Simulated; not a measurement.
Reaction: H2S2 (SMILES SS) → H2S2+ (parent SMILES SS, doublet) + e-
Each species at its own B3LYP-D3(BJ)/def2-TZVP minimum.

Total energies in hartree. Open shells are spin-unrestricted; no spin-orbit coupling. Cores are frozen in correlated methods. No relativity. The UHF reference of H2S2+ (parent SMILES SS, doublet) is spin-contaminated (<S^2> up to 0.03 over the pure value in the sets run). The spin of H2S2+ (parent SMILES SS, doublet) was assumed, and the state is the lowest solution found for it.

| species | HF/cc-pV(T+d)Z | CCSD(T)/cc-pV(T+d)Z | HF/cc-pV(Q+d)Z | CCSD(T)/cc-pV(Q+d)Z | CCSDT(Q)/cc-pV(T+d)Z |
|---|---|---|---|---|---|
| 1: H2S2 (SMILES SS) | -796.26498 | -796.67732 | -796.27249 | -796.71514 | -796.67948 |
| 2: H2S2+ (parent SMILES SS, doublet) | -795.96194 | -796.34997 | -795.96968 | -796.38373 | -796.35254 |

Q: Work out the adiabatic ionisation energy (0 K, harmonic B3LYP-D3(BJ) zero-point energies) in eV: take Hartree-Fock from cc-pV(Q+d)Z, extrapolate the CCSD(T) correlation energy as X^-3 (X = 3, 4), and add CCSDT(Q) - CCSD(T) in cc-pV(T+d)Z. The further terms named in the bracket sum to +0.00032 hartree. 1 hartree = 27.211 eV.

A: 
Species 1: correlation (64·(-0.44265) - 27·(-0.41234))/37 = -0.46477; step -0.00216; E1 = -796.27249 + (-0.46477) + (-0.00216) = -796.73942
Species 2: correlation (64·(-0.41405) - 27·(-0.38803))/37 = -0.43304; step -0.00257; E2 = -795.96968 + (-0.43304) + (-0.00257) = -796.40529
-1·E1 +1·E2 +0.00032 = 0.33445 hartree = 9.10 eV.
